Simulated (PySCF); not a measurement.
**A survey of 17O NMR shifts**

Theory: GIAO PBE0/pcSseg-1 shieldings, structure optimised with GFN2-xTB, in PySCF 2.14 (single conformer, averaged over atoms made equivalent by symmetry, fast rotation or ring inversion, relativity neglected, in vacuum).

Shieldings were converted by a linear fit to measured shifts: 17O: δ = 266.70 − 0.911σ (rms 10.7 ppm, 155 shifts, 12.2 ppm with the 3 outliers that the fit left out vs liquid water, solution or neat liquid). A few per cent of atoms miss by over 2 rms, more outside the fitted compound classes.

Problem. Give the 17O shifts of `OC[C@H]1CC12CCCCC2`, `C[C@H](Cl)/C(=C\O[SiH3])C(Cl)Cl`, `CC(=O)c1ccpcn1`.

Solution. 
```json
{"compound": "OC[C@H]1CC12CCCCC2", "environment": "alcohol oxygen", "δ (ppm)": "-4.1"}
{"compound": "C[C@H](Cl)/C(=C\\O[SiH3])C(Cl)Cl", "environment": "oxygen bonded to C, Si", "δ (ppm)": "50.3"}
{"compound": "CC(=O)c1ccpcn1", "environment": "ketone oxygen", "δ (ppm)": "564.2"}
```

Problem. Order these by 17O shift, lowest first.
A. O[C@@H](c1ccccc1)C(F)(F)F
B. FC1=CCC(OC(F)F)=CC=C1
C. CC(=O)c1cnccp1
D. O=[P@H]1C=CCC1
E. C=C(c1cc1=O)[C@H](C)C(F)(F)F

Solution. A (-8.2 ppm, alcohol oxygen), D (48.8 ppm, P=O oxygen), B (140.1 ppm, ether oxygen), E (259.0 ppm, carbonyl oxygen), C (555.8 ppm, ketone oxygen).

Run times: 8 timed runs behind this (PBE0/pcSseg-1 NMR shielding; inputs of 13 to 26 atoms) took 33 s to 2.8 min of wall time each (median 47 s), on one thread of Arm Neoverse V1 or Intel Xeon at 2.5 GHz (where recorded). Some hosts were shared with other jobs.
